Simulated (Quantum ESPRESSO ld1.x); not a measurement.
Task: Ra38+, configuration [Kr] 4d10 4f4. All-electron calculation, Dirac Kohn-Sham, PW91, spin-unpolarised, spherical densities, point nucleus; open shells are shared between the two j in proportion to 2j + 1. Program: ld1.x of Quantum ESPRESSO 7.5. Some entries of the table are withheld. Estimate them.

orbital,occ.,eigenvalue (eV),<1/r> (bohr^-1)
1s1/2,2,-105536.974,113.8
2s1/2,2,-20601.119,28.49
2p1/2,2,(1),28.40
2p3/2,4,(2),21.65
3s1/2,2,-6222.695,10.45
3p1/2,2,(3),10.34
3p3/2,4,(4),8.576
3d3/2,4,-4685.313,8.464
3d5/2,6,-4538.526,8.093
4s1/2,2,-2524.290,4.707
4p1/2,2,-2382.068,4.612
4p3/2,4,-2176.521,4.013
4d3/2,4,(5),3.872
4d5/2,6,(6),3.747
4f5/2,1.71429,-1628.601,3.544
4f7/2,2.28571,-1616.885,3.499

Result: 
(1) 2p1/2 eigenvalue (eV): -19888.412
(2) 2p3/2 eigenvalue (eV): -16810.698
(3) 3p1/2 eigenvalue (eV): -5902.741
(4) 3p3/2 eigenvalue (eV): -5195.162
(5) 4d3/2 eigenvalue (eV): -1950.708
(6) 4d5/2 eigenvalue (eV): -1909.746

The run behind this took 1.7 s of wall time on one thread (processor not recorded).
